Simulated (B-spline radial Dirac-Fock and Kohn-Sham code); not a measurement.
# Core and valence levels of Es⁵²⁺

System: einsteinium as Es⁵²⁺, [Kr] 4d10 4f1; nuclear rms radius 5.8505 fm (A = 252).

The run's input, task.json:

```json
{"items": [{
  "Z": 99,
  "q": 52,
  "cfg": [[1, 0, 2], [2, 0, 2], [2, 1, 6], [3, 0, 2], [3, 1, 6], [3, 2, 10], [4, 0, 2], [4, 1, 6], [4, 2, 10], [4, 3, 1]],
  "A": 252,
  "rrms": 5.8505,
  "do": ["binding"]
}]}
```

Command: `python xray_run.py task.json out`

Calculated with a radial finite-basis atomic code, using relaxed Dirac-Fock hole states (ΔSCF) with Breit and QED corrections and a finite nucleus. No correlation. Energies are counted from the vacuum level.

All terms are in eV, carry their sign (relaxation lowers the binding energy) and add up to the binding energy; ⟨r⟩ is the mean radius of the orbital in the initial state.

```
  subshell  −ε (Koopmans)  relaxation    Breit  self-energy  vacuum polarisation  binding energy  ⟨r⟩ (bohr)
    K (1s)       142049.9      -79.57  -623.43      -463.48               129.68        141013.1       0.012
   L1 (2s)        29584.0      -35.23   -82.18       -79.95                21.87         29408.5       0.050
L2 (2p1/2)        28664.4      -41.52  -135.25       -10.25                 3.40         28480.8       0.040
L3 (2p3/2)        23110.0      -34.00   -68.60        -7.52                -0.60         22999.2       0.051
   M1 (3s)         9599.6      -11.26   -17.93       -19.11                 5.27          9556.6       0.131
M2 (3p1/2)         9184.4      -12.63   -29.17        -3.01                 0.92          9140.5       0.122
M3 (3p3/2)         7846.1       -9.98   -14.34        -2.16                -0.18          7819.4       0.141
M4 (3d3/2)         7213.0      -12.70   -12.77         1.06                -0.21          7188.4       0.121
M5 (3d5/2)         6955.3      -11.77    -8.75         0.42                -0.19          6935.0       0.127
   N1 (4s)         4209.8       -2.06    -5.56        -5.97                 1.65          4197.9       0.269
N2 (4p1/2)         4017.7       -2.25    -8.82        -0.92                 0.30          4006.0       0.265
N3 (4p3/2)         3596.2       -1.71    -4.18        -0.69                -0.06          3589.5       0.294
N4 (4d3/2)         3297.8       -1.98    -3.60         0.30                -0.06          3292.4       0.283
N5 (4d5/2)         3217.3       -1.78    -2.38         0.11                -0.06          3213.2       0.291
 N6,7 (4f)         2874.8       -2.23    -0.69         0.25                -0.05          2872.1       0.267
```

For the deepest level, K (1s), the Breit terms make up -0.442 % of the binding energy, QED -0.237 % and orbital relaxation -0.056 %.

Spin-orbit splittings: 2p 5481.6 eV, 3p 1321.1 eV, 3d 253.4 eV, 4p 416.4 eV, 4d 79.28 eV.

Going to the tabulated ground configuration of the next ion removes an electron from N6,7 (4f), computed at 2872.1 eV. NIST lists 2850 ± 140 eV as the ionisation energy of this species (theoretical), -22.08 eV from the computed value, within the stated uncertainty.
